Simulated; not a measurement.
Born–Oppenheimer molecular dynamics of C2H10OSi2 (15 atoms, charge 0, multiplicity 1). It starts at the highest image of a converged band. Of that band: Neighbouring images differ by up to 1.7 eV, so the band resolves the path poorly. A vibrational analysis at the climbing image gives one clearly imaginary mode, 696i cm⁻¹: a first-order saddle point.

Computed with RKS LDA/STO-3G.

```
ensemble                      : NVE (velocity Verlet)
time step                     : 0.5 fs
steps asked                   : 200
starting velocities drawn for : 100 K
seed                          : 7684
```

Frames 5 fs apart, positions in Å.

Velocities at 35.0 fs (Å/ps):

```
C -1.60 2.11 0.89
C -1.13 1.77 -0.49
O 1.88 -2.69 3.36
Si 4.41 0.48 0.32
Si -2.08 -0.16 -1.90
H -7.65 1.75 -5.87
H -3.62 5.57 5.61
H -3.69 0.40 1.08
H -3.28 -10.96 2.33
H -0.92 -16.00 0.78
H -32.36 6.17 -36.51
H -9.33 0.19 17.01
H -9.05 -5.98 2.17
H 13.15 1.52 3.26
H -5.50 5.03 -4.00
```

```xyz
15
Properties=species:S:1:pos:R:3 time_fs=35.0 energy_less_start_eV=-0.094 T=156
C -2.220 -0.638 -0.908
C -0.867 -0.390 -0.250
O 0.207 -0.167 -1.250
Si 1.993 -0.200 -0.357
Si 1.612 0.970 1.576
H -2.187 -1.514 -1.589
H -2.993 -0.745 -0.127
H -2.492 0.198 -1.556
H -0.542 -1.222 0.425
H -0.881 0.538 0.352
H 0.281 -1.093 -1.684
H 2.276 1.079 -1.041
H 0.767 2.125 1.561
H 1.131 0.151 2.688
H 2.905 1.429 2.100
15
Properties=species:S:1:pos:R:3 time_fs=40.0 energy_less_start_eV=-0.098 T=159
C -2.230 -0.629 -0.910
C -0.871 -0.390 -0.249
O 0.217 -0.181 -1.232
Si 2.016 -0.199 -0.356
Si 1.603 0.967 1.568
H -2.232 -1.517 -1.554
H -2.994 -0.742 -0.128
H -2.514 0.244 -1.540
H -0.592 -1.245 0.405
H -0.882 0.527 0.393
H 0.140 -1.014 -1.847
H 2.253 1.124 -0.999
H 0.693 2.134 1.575
H 1.173 0.165 2.693
H 2.864 1.464 2.053
15
Properties=species:S:1:pos:R:3 time_fs=45.0 energy_less_start_eV=-0.034 T=120
C -2.242 -0.611 -0.918
C -0.876 -0.393 -0.241
O 0.225 -0.193 -1.211
Si 2.039 -0.200 -0.359
Si 1.589 0.964 1.561
H -2.263 -1.557 -1.500
H -2.997 -0.760 -0.122
H -2.525 0.269 -1.497
H -0.649 -1.286 0.399
H -0.865 0.510 0.396
H 0.064 -0.887 -1.948
H 2.256 1.158 -1.010
H 0.661 2.087 1.584
H 1.163 0.165 2.707
H 2.866 1.541 1.987
15
Properties=species:S:1:pos:R:3 time_fs=50.0 energy_less_start_eV=-0.034 T=120
C -2.254 -0.597 -0.917
C -0.885 -0.409 -0.235
O 0.230 -0.194 -1.183
Si 2.062 -0.199 -0.367
Si 1.575 0.961 1.556
H -2.258 -1.522 -1.506
H -2.988 -0.736 -0.110
H -2.555 0.283 -1.531
H -0.681 -1.298 0.401
H -0.840 0.510 0.409
H 0.066 -0.807 -1.980
H 2.265 1.096 -1.032
H 0.622 2.046 1.569
H 1.158 0.171 2.703
H 2.833 1.604 1.912
15
Properties=species:S:1:pos:R:3 time_fs=55.0 energy_less_start_eV=-0.046 T=127
C -2.262 -0.580 -0.912
C -0.895 -0.423 -0.232
O 0.234 -0.185 -1.147
Si 2.082 -0.203 -0.378
Si 1.561 0.956 1.550
H -2.252 -1.476 -1.569
H -3.006 -0.690 -0.101
H -2.555 0.250 -1.555
H -0.680 -1.315 0.415
H -0.847 0.466 0.422
H 0.119 -0.806 -1.964
H 2.293 1.097 -1.113
H 0.548 2.043 1.524
H 1.183 0.169 2.706
H 2.784 1.649 1.879
15
Properties=species:S:1:pos:R:3 time_fs=60.0 energy_less_start_eV=-0.110 T=166
C -2.265 -0.570 -0.912
C -0.900 -0.436 -0.226
O 0.241 -0.169 -1.113
Si 2.099 -0.207 -0.391
Si 1.544 0.955 1.539
H -2.282 -1.449 -1.565
H -3.039 -0.674 -0.139
H -2.517 0.310 -1.548
H -0.685 -1.333 0.394
H -0.889 0.443 0.473
H 0.193 -0.850 -1.860
H 2.313 1.075 -1.162
H 0.526 1.964 1.467
H 1.225 0.157 2.723
H 2.757 1.698 1.914
15
Properties=species:S:1:pos:R:3 time_fs=65.0 energy_less_start_eV=-0.105 T=163
C -2.264 -0.557 -0.924
C -0.905 -0.446 -0.204
O 0.250 -0.147 -1.082
Si 2.111 -0.211 -0.404
Si 1.534 0.952 1.525
H -2.329 -1.467 -1.556
H -3.070 -0.671 -0.173
H -2.442 0.364 -1.482
H -0.695 -1.390 0.364
H -0.932 0.395 0.504
H 0.260 -0.951 -1.746
H 2.319 1.034 -1.153
H 0.437 1.929 1.418
H 1.255 0.159 2.700
H 2.670 1.722 1.964
15
Properties=species:S:1:pos:R:3 time_fs=70.0 energy_less_start_eV=-0.089 T=154
C -2.259 -0.547 -0.935
C -0.911 -0.464 -0.172
O 0.254 -0.130 -1.062
Si 2.118 -0.218 -0.412
Si 1.526 0.951 1.507
H -2.337 -1.419 -1.595
H -3.056 -0.632 -0.181
H -2.404 0.408 -1.487
H -0.702 -1.421 0.344
H -0.946 0.375 0.577
H 0.319 -0.987 -1.602
H 2.336 1.090 -1.154
H 0.376 1.855 1.392
H 1.226 0.130 2.677
H 2.606 1.794 2.018
15
Properties=species:S:1:pos:R:3 time_fs=75.0 energy_less_start_eV=-0.046 T=128
C -2.244 -0.529 -0.941
C -0.917 -0.479 -0.139
O 0.249 -0.120 -1.043
Si 2.122 -0.219 -0.417
Si 1.522 0.949 1.490
H -2.303 -1.361 -1.671
H -3.047 -0.588 -0.183
H -2.391 0.388 -1.518
H -0.693 -1.458 0.363
H -0.934 0.309 0.624
H 0.367 -1.019 -1.560
H 2.352 1.086 -1.105
H 0.338 1.758 1.367
H 1.166 0.095 2.616
H 2.520 1.863 2.036
15
Properties=species:S:1:pos:R:3 time_fs=80.0 energy_less_start_eV=-0.036 T=122
C -2.221 -0.507 -0.942
C -0.913 -0.497 -0.119
O 0.235 -0.124 -1.026
Si 2.123 -0.217 -0.415
Si 1.522 0.946 1.475
H -2.249 -1.334 -1.662
H -3.065 -0.593 -0.240
H -2.359 0.428 -1.530
H -0.700 -1.468 0.369
H -0.920 0.290 0.688
H 0.369 -0.973 -1.579
H 2.378 1.079 -1.073
H 0.261 1.715 1.306
H 1.124 0.063 2.550
H 2.430 1.913 2.036
15
Properties=species:S:1:pos:R:3 time_fs=85.0 energy_less_start_eV=-0.045 T=127
C -2.196 -0.482 -0.941
C -0.904 -0.507 -0.107
O 0.219 -0.132 -1.007
Si 2.121 -0.212 -0.409
Si 1.517 0.942 1.460
H -2.192 -1.350 -1.630
H -3.096 -0.623 -0.313
H -2.280 0.468 -1.477
H -0.720 -1.512 0.358
H -0.902 0.257 0.675
H 0.297 -0.930 -1.661
H 2.407 1.113 -1.107
H 0.283 1.653 1.224
H 1.120 0.031 2.537
H 2.391 1.962 2.058
15
Properties=species:S:1:pos:R:3 time_fs=90.0 energy_less_start_eV=-0.043 T=126
C -2.173 -0.470 -0.937
C -0.896 -0.522 -0.100
O 0.210 -0.143 -0.994
Si 2.118 -0.205 -0.404
Si 1.513 0.938 1.450
H -2.131 -1.301 -1.657
H -3.086 -0.613 -0.343
H -2.207 0.508 -1.458
H -0.739 -1.527 0.333
H -0.874 0.271 0.701
H 0.156 -0.849 -1.740
H 2.386 1.059 -1.127
H 0.275 1.650 1.138
H 1.155 0.052 2.535
H 2.346 1.940 2.057
```

Of the whole run (100 fs, mean temperature of the second half 131 K): The conserved energy stayed within 0.063 meV per atom of its start (net change 0.039 meV per atom), so the integration is sound. The system heated up, since it started high on the potential surface and ran downhill. A run of 0.1 ps of so small a system gives no equilibrium averages. The orbitals stay closed-shell, which can raise the energy where a bond breaks towards radicals; this wasn't checked here. Limits of this set-up: minimal basis.

Run time: 6.3 min on 1 thread of Arm Neoverse V2, with other jobs on the host, peak memory 0.098 GiB.
